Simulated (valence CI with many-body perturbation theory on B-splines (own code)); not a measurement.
Results of a calculation; reference values are marked as such.
**Hyperfine factors and g values of Lv¹¹¹⁺**

Level of theory: configuration interaction combined with many-body perturbation theory (CI+MBPT): three valence electrons over a frozen Dirac-Fock core [He], radial functions for each j: 11 s, 11 p, 10 d, 8 f, 5 g, 2 h, with the one-electron correlation potential Σ1 (screened to all orders), the two-electron term Σ2, the three-electron term Σ3, Breit, model QED; selected single and double excitations, second order for the rest, scaled by the run's own slope (own B-spline code, finite nucleus).

The last digits are not significant, and no measured levels were compared; by estimate large intervals hold to a few tenths of a per cent, small ones and those within an open d or f shell to about a per cent. The start configuration was taken from a lighter ion of the sequence.

A/g_I is the dipole constant over the nuclear g factor μ/I (μ in nuclear magnetons, uniformly magnetised nucleus), B/Q the quadrupole constant per barn. Both hold the static response of the core; the bare values leave it out. Large factors of s and p1/2 electrons are usually good to 5 to 10 %; those of open d and f shells near neutrality can be off by tens of per cent, and small factors of p3/2, d and f electrons come from cancelling terms and can be off by a factor of two or in sign, in half-filled shells by more. B is blank for J = 1/2, where it vanishes, and for nearly pure S terms. Energies count from the lowest level.

Levels are named by their leading jj configuration (3d3/2^4 stands for four electrons in 3d with j = 3/2), which in mixed levels can hold well under half, so a name can repeat and another be missing. Letters in brackets count levels of one name in rising energy.

| Level | E (eV) | g | A/g_I (MHz) | A/g_I bare | B/Q (MHz/b) | B/Q bare |
| --- | --- | --- | --- | --- | --- | --- |
| (2s^2 2p1/2) J=1/2 | 0 | 0.508 | 1.55e+08 | 1.55e+08 |  |  |
| (2s 2p1/2^2) J=1/2 | 450 | 1.864 | 3.46e+08 | 3.43e+08 |  |  |
| (2s^2 2p3/2) J=3/2 | 14031 | 1.239 | 3860000 | 3930000 | 8710000 | 8720000 |
| (2s 2p1/2 2p3/2) J=3/2 [a] | 14268 | 1.554 | 6.90e+07 | 6.83e+07 | 6650000 | 6650000 |
| (2s 2p1/2 2p3/2) J=5/2 | 14297 | 1.217 | 1.03e+08 | 1.02e+08 | 8260000 | 8270000 |
| (2s 2p1/2 2p3/2) J=3/2 [b] | 14463 | 0.909 | 4670000 | 5170000 | 4080000 | 4080000 |
| (2s 2p1/2 2p3/2) J=1/2 | 14471 | 1.274 | -1.62e+08 | -1.60e+08 |  |  |
| (2p1/2^2 2p3/2) J=3/2 | 14914 | 1.242 | 3640000 | 3840000 | 8550000 | 8560000 |
| (2s 2p3/2^2) J=5/2 | 28347 | 1.359 | 7.31e+07 | 7.25e+07 | 411000 | 411000 |
| (2s 2p3/2^2) J=1/2 | 28568 | 1.843 | 3.50e+08 | 3.47e+08 |  |  |
| (2s 2p3/2^2) J=3/2 | 28572 | 1.117 | -6.55e+07 | -6.47e+07 | -340000 | -340000 |
| (2p1/2 2p3/2^2) J=3/2 | 28829 | 1.386 | -2.69e+07 | -2.66e+07 | 171000 | 171000 |
| (2p1/2 2p3/2^2) J=5/2 | 28836 | 1.093 | 3.42e+07 | 3.43e+07 | -9280 | -9290 |
| (2p1/2 2p3/2^2) J=1/2 | 28964 | 0.507 | 1.57e+08 | 1.56e+08 |  |  |
| (2s^2 3s) J=1/2 | 34645 | 1.936 | 1.03e+08 | 1.03e+08 |  |  |
| (2s^2 3p1/2) J=1/2 | 34770 | 0.632 | 4.89e+07 | 4.89e+07 |  |  |
| (2s 2p1/2 3s) J=1/2 [a] | 34866 | 2.314 | 2.23e+08 | 2.20e+08 |  |  |
| (2s 2p1/2 3s) J=3/2 | 34890 | 1.434 | 2.02e+08 | 2.01e+08 | -284000 | -284000 |
| (2s 2p1/2 3p1/2) J=1/2 [a] | 34957 | 0.170 | 9740000 | 1.06e+07 |  |  |
| (2s 2p1/2 3p1/2) J=3/2 | 34978 | 0.988 | 1.85e+08 | 1.83e+08 | -264000 | -264000 |
| (2s 2p1/2 3s) J=1/2 [b] | 34989 | 0.521 | 1.80e+08 | 1.79e+08 |  |  |
| (2s 2p1/2 3p1/2) J=1/2 [b] | 35125 | 1.810 | 3.55e+08 | 3.51e+08 |  |  |
| (2p1/2^2 3s) J=1/2 | 35407 | 1.940 | 1.03e+08 | 1.02e+08 |  |  |
| (2p1/2^2 3p1/2) J=1/2 | 35479 | 0.602 | 4.96e+07 | 4.95e+07 |  |  |
| (2s^2 3p3/2) J=3/2 | 38920 | 1.292 | 1270000 | 1300000 | 3000000 | 3000000 |
| (2s^2 3d3/2) J=3/2 | 39010 | 0.760 | 878000 | 884000 | 601000 | 603000 |
| (2s 2p1/2 3p3/2) J=3/2 [a] | 39136 | 1.406 | 1.98e+07 | 1.95e+07 | 2920000 | 2920000 |
| (2s 2p1/2 3p3/2) J=5/2 | 39164 | 1.248 | 1.02e+08 | 1.01e+08 | 2710000 | 2710000 |
| (2s 2p1/2 3p3/2) J=3/2 [b] | 39181 | 1.145 | 4.97e+07 | 4.96e+07 | 868000 | 868000 |
| (2s 2p1/2 3p3/2) J=1/2 | 39186 | 1.365 | -1.67e+08 | -1.65e+08 |  |  |
| (2s 2p1/2 3d3/2) J=3/2 [a] | 39215 | 0.592 | -1.96e+07 | -1.92e+07 | 566000 | 568000 |
| (2s 2p1/2 3d3/2) J=5/2 | 39243 | 0.929 | 1.02e+08 | 1.01e+08 | 326000 | 328000 |
| (2s 2p1/2 3d3/2) J=3/2 [b] | 39262 | 1.039 | 8.80e+07 | 8.72e+07 | 340000 | 341000 |
| (2s 2p1/2 3d3/2) J=1/2 | 39271 | 0.474 | -1.68e+08 | -1.66e+08 |  |  |
| (2p1/2^2 3p3/2) J=3/2 | 39647 | 1.291 | 1230000 | 1280000 | 2950000 | 2960000 |
| (2p1/2^2 3d3/2) J=3/2 | 39716 | 0.757 | 684000 | 682000 | 568000 | 570000 |
| (2s^2 3d5/2) J=5/2 | 39822 | 1.162 | 249000 | 248000 | 538000 | 540000 |
| (2s 2p1/2 3d5/2) J=5/2 [a] | 40026 | 1.285 | 2.01e+07 | 1.98e+07 | 532000 | 533000 |
| (2s 2p1/2 3d5/2) J=7/2 | 40054 | 1.167 | 7.25e+07 | 7.20e+07 | 254000 | 256000 |
| (2s 2p1/2 3d5/2) J=5/2 [b] | 40073 | 1.039 | 9280000 | 9370000 | 610000 | 611000 |

Time and hardware: the run behind this took 2.7 min of wall time on one thread of Intel Xeon Platinum 8259CL (Skylake/Cascade Lake). The host was shared with other jobs.
